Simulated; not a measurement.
fluoromethane (CH$_{3}$F), singlet, at a GFN2-xTB geometry; MP2/6-31G**.

Starting point, a job that works:

Here is a job for the program.
Input:
```yaml
crystal:
  periodic: [false, false, false]
  atoms:
    - {symbol: C, position_ang: [-0.61381076, 0.09837073, 0.07127920]}
    - {symbol: F, position_ang: [0.72439532, -0.11609326, -0.08412091]}
    - {symbol: H, position_ang: [-0.86205911, -0.06032531, 1.12128664]}
    - {symbol: H, position_ang: [-0.82870216, 1.12501025, -0.22731794]}
    - {symbol: H, position_ang: [-1.14593208, -0.61006993, -0.56455569]}
basis:
  gaussian:
    orbitals: 6-31G__.json
magnetization: {spin_polarized: false}
correlation: {method: mp2}
```
The basis file holds 6-31G** in the JSON format of the Basis Set Exchange.

It converges to -139.35920 Eh.

Edit:
```diff
 magnetization: {spin_polarized: false}
-correlation: {method: mp2}
+correlation: {method: MP2.5}
```

**Question.** What does the program do after this edit?

**Answer.** MP2.5 (the mean of MP2 and MP3) is a method found in other programs but not among those offered here. The program stops before any SCF cycle: `Error: YAML parse error: error: line 13 column 23: unknown variant 'MP2.5', expected one of mp2, rpa, ccsd, ccsd_t, bccd, bccd_t, ccsdt, ccsdt_q, ccsdt_q_b, ccsdtq, fci, sc_nevpt2, fic_nevpt4_sd, fic_mrcisd_q, fic_mrcisd_q_relaxed`.

Edit:
Input:
```diff
   atoms:
-    - {symbol: C, position_ang: [-0.61381076, 0.09837073, 0.07127920]}
-    - {symbol: F, position_ang: [0.72439532, -0.11609326, -0.08412091]}
-    - {symbol: H, position_ang: [-0.86205911, -0.06032531, 1.12128664]}
-    - {symbol: H, position_ang: [-0.82870216, 1.12501025, -0.22731794]}
-    - {symbol: H, position_ang: [-1.14593208, -0.61006993, -0.56455569]}
+    - {symbol: C, position_ang: [-1.15993423, 0.18589374, 0.13469817]}
+    - {symbol: F, position_ang: [1.36890876, -0.21938447, -0.15896548]}
+    - {symbol: H, position_ang: [-1.62905562, -0.11399831, 2.11892466]}
+    - {symbol: H, position_ang: [-1.56602012, 2.12596126, -0.42956865]}
+    - {symbol: H, position_ang: [-2.16549779, -1.15286508, -1.06685564]}
 basis:
```

**Question.** What does the program do after this edit?

**Answer.** Coordinates in bohr were typed under position_ang, so every bond is stretched and the spin-restricted Hartree–Fock reference is unstable towards spin polarization. The run ends without an error, but with the wrong result: -138.72961 Eh against -139.35920 Eh for the correct input (395.1 kcal/mol).

Edit:
```diff
     orbitals: 6-31G__.json
-magnetization: {spin_polarized: false}
+magnetization: {spin_polarized: true, initial_magnetization: 1}
 correlation: {method: mp2}
```

**Question.** What happens when this is run?

**Answer.** initial_magnetization was given the multiplicity, not the unpaired electrons. The program stops before any SCF cycle: `Error: a molecule whose nuclei and cores have a total charge of 18 cannot have a net charge of 0 together with 1 unpaired electrons`.

Edit:
```diff
 correlation: {method: mp2}
+accuracy: tight
```

**Question.** Predict the outcome of the edited job.

**Answer.** accuracy has a value that isn't offered. The program stops before any SCF cycle: `Error: YAML parse error: error: line 14 column 1: unknown variant 'tight', expected one of low, medium, high`.
